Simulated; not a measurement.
cis-Ti(OMe)2(fmdMe)2 (C8H20N4O2Ti). The state is a singlet with charge 0. Geometry PBE-D4/def2-SVP, basis def2-TZVP.

```
run  HOMO (eV)  LUMO (eV)
  A      -5.31      -1.47
  B      -4.71      -2.25
  C      -5.51      -1.36
  D      -4.76      -1.98
  E      -5.70      -1.09
  F      -4.57      -2.05
```

B3LYP takes the VWN-RPA correlation. HSE06 is defined as in plane-wave codes, on full-range PBE exchange. Single mean-field runs in def2-TZVP are fitted with def2-universal-jkfit.

Problem. The runs used B3LYP, HSE06, LDA (SPW92), PBE, PBE0, r2SCAN. Estimate which is which.

Solution. A HSE06 (range-separated); B LDA (SPW92) (0 % exact exchange); C B3LYP (20 % exact exchange); D r2SCAN (0 % exact exchange); E PBE0 (25 % exact exchange); F PBE (0 % exact exchange). Exact exchange lowers occupied and raises empty levels; among semilocal functionals meta-GGAs tend to open the gap a little, and such runs are hard to tell apart. The gap grows from 2.47 eV (LDA (SPW92)) to 4.61 eV (PBE0).

Time and hardware: 6 timed runs behind this (inputs of 35 atoms) took 4 to 8 s of wall time each (median 4.5 s), on one NVIDIA H100 GPU, with 2 threads of AMD EPYC 7R13. For example: PBE-D4/def2-TZVP single point, 4.2 s. The hosts and some GPUs were shared with other jobs. The program was a development build.
